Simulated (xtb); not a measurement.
The aim was the harmonic frequencies and thermochemistry of F$_{3}$Y (SMILES [F][Y]([F])[F]), singlet, starting from a GFN2-xTB geometry (such geometries of metal compounds can be far from the true shape), atoms displaced at random by about 0.06 Å a coordinate with GFN2-xTB run with xtb 6.7.1.

Here is a job for xtb.
```
$ xtb mol.xyz --gfn 2 --chrg 0 --uhf 0 --hess --json

# file mol.xyz
4

Y      0.07391161    -0.15416036    -0.33039226
F     -1.49556430    -0.64467492     0.61344356
F     -0.05309178     1.76232005    -0.18127055
F      1.30935384    -0.49420892     1.04927340
```

It wrote (shortened):

```
   ID    Z sym.   atoms
    1   39 Y      1
    2    9 F      2-4

           -------------------------------------------------
          |                Calculation Setup                |
           -------------------------------------------------

           -------------------------------------------------
          |                 G F N 2 - x T B                 |
           -------------------------------------------------

          ...................................................
          :                      SETUP                      :
          :.................................................:
          :  # basis functions                  22          :
          :  # atomic orbitals                  21          :
          :  # shells                            9          :
          :  # electrons                        24          :
          :  max. iterations                   250          :
          :  Hamiltonian                  GFN2-xTB          :
          :  restarted?                      false          :
          :  GBSA solvation                  false          :
          :  PC potential                    false          :
          :  electronic temp.          300.0000000     K    :
          :  accuracy                    1.0000000          :
          :  -> integral cutoff          0.2500000E+02      :
          :  -> integral neglect         0.1000000E-07      :
          :  -> SCF convergence          0.1000000E-05 Eh   :
          :  -> wf. convergence          0.1000000E-03 e    :
          :  Broyden damping             0.4000000          :
          :  net charge                          0          :
          :  unpaired electrons                  0          :
          ...................................................

 iter      E             dE          RMSdq      gap      omega  full diag
   1      5.7580131  0.575801E+01  0.569E+01    0.33       0.0  T
   2    -13.8311534 -0.195892E+02  0.288E+01   35.18       1.0  T
   3    -14.3420947 -0.510941E+00  0.213E+01   19.89       1.0  T
   4    -14.6546424 -0.312548E+00  0.183E+01   14.28       1.0  T
   5    -14.4396057  0.215037E+00  0.181E+01   18.18       1.0  T
   6      6.8977559  0.213374E+02  0.631E+01    0.26       1.0  T
   7      6.1736979 -0.724058E+00  0.622E+01    0.27       1.0  T
   8      2.2860379 -0.388766E+01  0.553E+01    0.24       1.0  T
   9      0.9363250 -0.134971E+01  0.535E+01    0.24       1.0  T
[...]
         :: total energy             -15.601699775611 Eh    ::
[...]
       1    141.89    -0.82831 ( 98.48%)    -0.74727 (  1.52%)    -0.82708
       2    152.76    -0.78637 ( 98.87%)    -0.72542 (  1.13%)    -0.78568
       3    155.74    -0.77544 ( 98.95%)    -0.71971 (  1.05%)    -0.77486
   ------------------------------------------------------------------------

   temp. (K)  partition function   enthalpy   heat capacity  entropy
                                   cal/mol     cal/K/mol   cal/K/mol   J/K/mol
 298.15  VIB   13.1                 1868.796     10.317     11.380
         ROT  0.104E+06              888.752      2.981     25.941
         INT  0.137E+07             2757.549     13.298     37.320
         TR   0.171E+28             1481.254      4.968     40.825
         TOT                        4238.8025    18.2658    78.1458   326.9621

       T/K    H(0)-H(T)+PV         H(T)/Eh          T*S/Eh         G(T)/Eh
   ------------------------------------------------------------------------
    298.15    0.675496E-02    0.102583E-01    0.371296E-01   -0.268713E-01
   ------------------------------------------------------------------------

         :::::::::::::::::::::::::::::::::::::::::::::::::::::
         ::                  THERMODYNAMIC                  ::
         :::::::::::::::::::::::::::::::::::::::::::::::::::::
         :: total free energy         -15.628571090240 Eh   ::
         ::.................................................::
         :: total energy              -15.601699776165 Eh   ::
         :: zero point energy           0.003503326388 Eh   ::
         :: G(RRHO) w/o ZPVE           -0.030374640463 Eh   ::
         :: G(RRHO) contrib.           -0.026871314075 Eh   ::
         :::::::::::::::::::::::::::::::::::::::::::::::::::::

           -------------------------------------------------
          | TOTAL ENERGY              -15.601699776165 Eh   |
          | TOTAL ENTHALPY            -15.591441487975 Eh   |
          | TOTAL FREE ENERGY         -15.628571090240 Eh   |
          | GRADIENT NORM               0.008724567729 Eh/α |
          | HOMO-LUMO GAP               2.506436259405 eV   |
           -------------------------------------------------
########################################################################
[WARNING] Runtime exception occurred
-1- hessian_numhess: Hessian on incompletely optimized geometry!
########################################################################

normal termination of xtb
```

Problem. What went wrong, and how is it mended?

Solution. --hess was run on a geometry that wasn't optimised. The run ends without an error, but its results belong to the displaced geometry, not to the minimum: the lowest mode is 141.9 cm⁻¹ against 131.1 cm⁻¹ for the correct input, and the energy -15.60170 Eh against -15.60215 Eh (0.281 kcal/mol higher). Signs: gradient norm 0.009 Eh/bohr in place of 0.001 Eh/bohr. Mend: use --ohess.
```diff
-$ xtb mol.xyz --gfn 2 --chrg 0 --uhf 0 --hess --json
+$ xtb mol.xyz --gfn 2 --chrg 0 --uhf 0 --ohess --json
```
